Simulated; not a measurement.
Values are calculated unless marked as measured or tabulated.
All-electron atom: U4+ in [Rn] 5f2. Level of theory: scalar-relativistic Kohn-Sham, PBE, spin-polarised, spherical densities, finite nucleus; open shells are filled with parallel spins first (spin-orbit coupling, left out, can overturn this in heavy ions); Fermi nuclear charge, rms radius 5.8571 fm (a radial shooting solver on a logarithmic mesh with Libxc functionals).

Unscreened Slater integrals over Kohn-Sham orbitals (hartree). They are taken over the spin-up orbitals.

integral      value
F0(5f,5f)   0.68663
F2(5f,5f)   0.34449
F4(5f,5f)   0.22492
F6(5f,5f)   0.16497
F0(5f,6p)   0.57622
F2(5f,6p)   0.26849
G2(5f,6p)   0.18642
G4(5f,6p)   0.13771
F0(5f,6s)   0.64680
G3(5f,6s)   0.21587
F0(5f,5d)   0.80588
F2(5f,5d)   0.37865
F4(5f,5d)   0.24213
G1(5f,5d)   0.44371
G3(5f,5d)   0.27376
G5(5f,5d)   0.19515
F0(6p,6p)   0.52149
F2(6p,6p)   0.28747
F0(6p,6s)   0.56333
G1(6p,6s)   0.35638
F0(6p,5d)   0.63116
F2(6p,5d)   0.21721
G1(6p,5d)  0.065521
G3(6p,5d)  0.062788
F0(6s,6s)   0.62335
F0(6s,5d)   0.73070
G2(6s,5d)   0.12894
F0(5d,5d)    1.0210
F2(5d,5d)   0.54194
F4(5d,5d)   0.36924

Derived for the open shells (J is the average intra-shell exchange parameter used in DFT+U). 5f: F4/F2 = 0.653, F6/F2 = 0.479, J = (286 F2 + 195 F4 + 250 F6)/6435 = 0.02854 hartree.

Run time: the calculation behind this took 0.37 s of wall time on one thread (processor not recorded).
